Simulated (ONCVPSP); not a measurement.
curium (Cm): one change to an ONCV potential, before and after

ONCVPSP 4.0.1 input, shortened (lines: element, Z, core and valence counts, functional; n l f; lmax; l rc ep ncon nbas qcut; lloc lpopt rc5 dvloc0; l nproj debl; icmod fcfact rcfact), PBE, fully relativistic:

```
  Cm 96.00   13    4        4      upf
    1    0    2.00
    2    0    2.00
    2    1    6.00
    3    0    2.00
    3    1    6.00
    3    2   10.00
    4    0    2.00
    4    1    6.00
    4    2   10.00
    4    3   14.00
    5    0    2.00
    5    1    6.00
    5    2   10.00
    5    3    7.00
    6    0    2.00
    6    1    6.00
    6    2    1.00
    3
    0    2.10    0.00    4    7    6.20
    1    1.65    0.00    5   10    5.50
    2    3.50    0.00    5   10    4.70
    3    1.55    0.00    4    9   13.00
    4    1    1.45   -1.00
    0    2    1.50
    1    2    3.20
    2    2    3.80
    3    2    1.60
    3    3.00    1.65
```

Open shells are filled in proportion to 2j + 1.

In the s channel the program set the typed energies aside and used -2.558, 0.050 Ha.

Change: core correction Teter function, fcfact 1.75, rcfact 1.75.

Cutoffs: the cutoffs (Ha) at which the residual kinetic energy of the hardest occupied pseudo-wave falls to 1 and 0.1 mHa per electron; they do not see the model core or the augmentation charge, which bear on the density cutoff. Errors are all-electron minus pseudo energies relative to the spin-unpolarised reference configuration.

Task: What does the change do?

Result: The potential gets neither clearly harder nor softer (57 Ha and 116 Ha → 57 Ha and 116 Ha); of the 4 tests that both files solve, the error grows in 2 and shrinks in 0 by more than 15 % and 0.3 meV (median size 5.3 → 7.9 meV); neither file shows a bound ghost. A model core, the more so a compact one, raises the density cutoff, which this test does not measure.

| quantity | base | changed |
| --- | --- | --- |
| cutoff, loose | 57 Ha | 57 Ha |
| cutoff, tight | 116 Ha | 116 Ha |
| bound ghosts | none | none |
| GHOST(+) flags under 300 eV | s at 56.1 eV | s at 56.1 eV |
| error for 5f7 6s2 6p6 6d1 7s2, meV [ΔE -19.99 eV] | -7.7 | -11 |
| error for 5f7 6s2 6p6 6d1 7s1, meV [ΔE -12.84 eV] | -2.9 | -4.4 |
| error for 5f7 6s2 6p6 6d0, meV [ΔE 18.72 eV] | -22 | -25 |
| error for 5f7 6s2 6p6 6d1 7p2, meV [ΔE -12.82 eV] | +0.3 | 0.0 |
| s: phases at 2.13 bohr within 0.05 rad from the reference energy up to (Ha; the scan ends near 5) | 2.0 | 2.0 |
| p3/2: phases at 1.68 bohr within 0.05 rad from the reference energy up to (Ha; the scan ends near 5) | 4.4 | 4.4 |
| p1/2: phases at 1.68 bohr within 0.05 rad from the reference energy up to (Ha; the scan ends near 5) | 4.2 | 4.2 |
| d5/2: phases at 3.56 bohr within 0.05 rad from the reference energy up to (Ha; the scan ends near 5) | 0.3 | 0.3 |
| d3/2: phases at 3.56 bohr within 0.05 rad from the reference energy up to (Ha; the scan ends near 5) | to the end of the scan | to the end of the scan |
| f7/2: phases at 1.57 bohr within 0.05 rad from the reference energy up to (Ha; the scan ends near 5) | to the end of the scan | to the end of the scan |
| f5/2: phases at 1.57 bohr within 0.05 rad from the reference energy up to (Ha; the scan ends near 5) | to the end of the scan | to the end of the scan |
| rms error of d²Exc/dni dnj with the model core, mHa | 2.73 | 3.50 |

Timing: two timed runs behind this took 12 s of wall time each, on one thread (processor not recorded).
